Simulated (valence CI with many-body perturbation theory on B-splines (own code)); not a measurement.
## Bk47+: M1 decay

Calculated by configuration interaction combined with many-body perturbation theory (CI+MBPT): four valence electrons over a frozen Dirac-Fock core [Kr] 4d10, a basis of 8 s, 8 p, 9 d, 9 f, 6 g, 3 h, 2 i functions for each j, with the one-electron correlation potential Σ1 (screened to all orders), the two-electron term Σ2, the three-electron term Σ3, Breit, model QED; selected single and double excitations, second order for the rest, scaled by the run's own slope (own B-spline code, finite nucleus).

No measured spectrum was set against this ion. As an estimate, large intervals hold to a few tenths of a per cent, small ones and those within an open d or f shell to about a per cent. Core correlation moves these levels by up to 11000 cm⁻¹, and in measured spectra 5 to 20 % of such shifts remained as error; rates that hang on mixing are uncertain with them. Only levels of the ground parity were solved; by the run's estimate the other parity begins above the list, which can be wrong where configurations are misplaced.

Lines 51 to 100 of 120 in falling wavelength, among levels below 61.895 eV, chosen from the decays that carry over 1 % of a level's rate. Wavelengths and rates use the calculated energies. S is in atomic units (e²a₀⁴ for E2 and M2, e²a₀⁶ for E3), for M1 in squared Bohr magnetons. Weak lines are less certain than strong ones. Lines between different terms over intervals too small for the method are left out, as are lines whose strength nearly cancels.

Levels are named by their leading jj configuration (3d3/2^4 stands for four electrons in 3d with j = 3/2), which in mixed levels can hold well under half, so a name can repeat and another be missing. Letters in brackets count levels of one name in rising energy.

```csv
λ vac (nm),Upper,Lower,Type,A (s⁻¹),S (a.u.)
75.03,(4f5/2^3 4f7/2) J=2 [a],(4f5/2^4) J=2,M1,3.23e+04,2.53e+00
74.28,(4f5/2^2 4f7/2^2) J=7 [a],(4f5/2^3 4f7/2) J=6 [a],M1,4.81e+04,1.10e+01
73.89,(4f5/2^2 4f7/2^2) J=4 [b],(4f5/2^3 4f7/2) J=5 [b],M1,6.92e+03,9.31e-01
73.30,(4f5/2^3 4f7/2) J=5 [c],(4f5/2^3 4f7/2) J=6 [a],M1,1.04e+03,1.68e-01
73.14,(4f5/2^2 4f7/2^2) J=8 [a],(4f5/2^3 4f7/2) J=7,M1,2.11e+04,5.21e+00
71.81,(4f5/2^3 4f7/2) J=3 [b],(4f5/2^4) J=2,M1,7.28e+04,6.99e+00
71.73,(4f5/2^2 4f7/2^2) J=2 [a],(4f5/2^3 4f7/2) J=3 [b],M1,2.23e+04,1.53e+00
70.97,(4f5/2^2 4f7/2^2) J=4 [a],(4f5/2^3 4f7/2) J=3 [a],M1,3.28e+04,3.91e+00
70.94,(4f5/2^2 4f7/2^2) J=1 [a],(4f5/2^3 4f7/2) J=2 [b],M1,3.98e+04,1.58e+00
70.74,(4f5/2^3 4f7/2) J=2 [c],(4f5/2^3 4f7/2) J=1 [a],M1,2.10e+02,1.38e-02
70.64,(4f5/2^2 4f7/2^2) J=5 [b],(4f5/2^3 4f7/2) J=5 [b],M1,2.71e+04,3.90e+00
70.42,(4f5/2^2 4f7/2^2) J=3 [a],(4f5/2^3 4f7/2) J=3 [b],M1,1.60e+03,1.45e-01
69.14,(4f5/2^2 4f7/2^2) J=6 [b],(4f5/2^3 4f7/2) J=5 [b],M1,2.21e+04,3.52e+00
68.37,(4f5/2^2 4f7/2^2) J=2 [b],(4f5/2^3 4f7/2) J=2 [b],M1,5.52e+04,3.27e+00
67.58,(4f5/2^2 4f7/2^2) J=3 [a],(4f5/2^3 4f7/2) J=2 [a],M1,6.03e+04,4.83e+00
67.47,(4f5/2^3 4f7/2) J=5 [c],(4f5/2^3 4f7/2) J=4 [a],M1,4.28e+03,5.36e-01
67.28,(4f5/2^2 4f7/2^2) J=2 [a],(4f5/2^3 4f7/2) J=3 [a],M1,2.25e+04,1.27e+00
67.01,(4f5/2^3 4f7/2) J=2 [b],(4f5/2^4) J=2,M1,1.26e+04,7.04e-01
66.13,(4f5/2^2 4f7/2^2) J=3 [a],(4f5/2^3 4f7/2) J=3 [a],M1,3.57e+04,2.68e+00
65.32,(4f5/2^3 4f7/2) J=3 [c],(4f5/2^3 4f7/2) J=4 [a],M1,3.06e+02,2.21e-02
65.15,(4f5/2^2 4f7/2^2) J=6 [a],(4f5/2^3 4f7/2) J=5 [a],M1,1.24e+05,1.65e+01
64.51,(4f5/2^3 4f7/2) J=4 [c],(4f5/2^3 4f7/2) J=5 [a],M1,3.05e+02,2.73e-02
64.48,(4f5/2^3 4f7/2) J=4 [a],(4f5/2^4) J=4,M1,6.31e+04,5.64e+00
64.00,(4f5/2^2 4f7/2^2) J=2 [b],(4f5/2^3 4f7/2) J=3 [b],M1,1.08e+04,5.24e-01
63.39,(4f5/2^2 4f7/2^2) J=5 [a],(4f5/2^3 4f7/2) J=6 [a],M1,3.97e+03,4.13e-01
61.71,(4f5/2^2 4f7/2^2) J=2 [a],(4f5/2^3 4f7/2) J=1 [a],M1,7.61e+04,3.31e+00
61.65,(4f5/2^2 4f7/2^2) J=2 [b],(4f5/2^3 4f7/2) J=2 [a],M1,2.69e+04,1.17e+00
61.32,(4f5/2^2 4f7/2^2) J=2 [c],(4f5/2^3 4f7/2) J=2 [b],M1,8.83e+03,3.77e-01
61.29,(4f5/2^2 4f7/2^2) J=9,(4f5/2^3 4f7/2) J=8,M1,5.26e+04,8.54e+00
60.96,(4f5/2^2 4f7/2^2) J=4 [b],(4f5/2^3 4f7/2) J=3 [b],M1,1.79e+04,1.35e+00
60.83,(4f5/2^2 4f7/2^2) J=4 [a],(4f5/2^3 4f7/2) J=4 [a],M1,8.78e+04,6.60e+00
60.67,(4f5/2^3 4f7/2) J=6 [b],(4f5/2^3 4f7/2) J=5 [a],M1,1.02e+04,1.10e+00
58.98,(4f5/2^2 4f7/2^2) J=5 [a],(4f5/2^3 4f7/2) J=4 [a],M1,6.77e+04,5.67e+00
58.07,(4f5/2^2 4f7/2^2) J=8 [b],(4f5/2^3 4f7/2) J=7,M1,2.64e+04,3.26e+00
57.78,(4f5/2^2 4f7/2^2) J=2 [c],(4f5/2^3 4f7/2) J=3 [b],M1,2.53e+04,9.03e-01
57.72,(4f5/2^2 4f7/2^2) J=4 [b],(4f5/2^3 4f7/2) J=3 [a],M1,2.36e+04,1.52e+00
57.61,(4f5/2^2 4f7/2^2) J=1 [a],(4f5/2^3 4f7/2) J=1 [a],M1,4.20e+04,8.93e-01
57.24,(4f5/2^2 4f7/2^2) J=3 [a],(4f5/2^3 4f7/2) J=4 [a],M1,4.58e+03,2.23e-01
57.21,(4f5/2^2 4f7/2^2) J=3 [b],(4f5/2^3 4f7/2) J=2 [b],M1,8.55e+03,4.16e-01
56.28,(4f5/2^3 4f7/2) J=5 [c],(4f5/2^3 4f7/2) J=5 [a],M1,2.71e+03,1.97e-01
56.00,(4f5/2^3 4f7/2) J=3 [a],(4f5/2^4) J=4,M1,2.16e+04,9.84e-01
55.86,(4f5/2^2 4f7/2^2) J=2 [c],(4f5/2^3 4f7/2) J=2 [a],M1,3.72e+04,1.20e+00
54.86,(4f5/2^2 4f7/2^2) J=2 [c],(4f5/2^3 4f7/2) J=3 [a],M1,3.25e+04,9.94e-01
54.12,(4f5/2^2 4f7/2^2) J=3 [b],(4f5/2^3 4f7/2) J=3 [b],M1,7.52e+03,3.09e-01
54.08,(4f5/2^2 4f7/2^2) J=6 [b],(4f5/2^3 4f7/2) J=7,M1,6.44e+02,4.91e-02
53.25,(4f5/2^3 4f7/2) J=3 [b],(4f5/2^4) J=4,M1,5.25e+03,2.06e-01
52.82,(4f5/2^2 4f7/2^2) J=7 [b],(4f5/2^3 4f7/2) J=8,M1,1.76e+04,1.44e+00
52.43,(4f5/2^2 4f7/2^2) J=3 [b],(4f5/2^3 4f7/2) J=2 [a],M1,9.99e+03,3.74e-01
52.31,(4f5/2^2 4f7/2^2) J=5 [b],(4f5/2^3 4f7/2) J=6 [a],M1,2.24e+04,1.31e+00
52.28,(4f5/2^2 4f7/2^2) J=0 [a],(4f5/2^3 4f7/2) J=1 [a],M1,2.55e+04,1.35e-01
```

The calculation behind this took 4.8 min (wall time) on one thread of Intel Xeon at 2.3 GHz. The host was shared with other jobs.
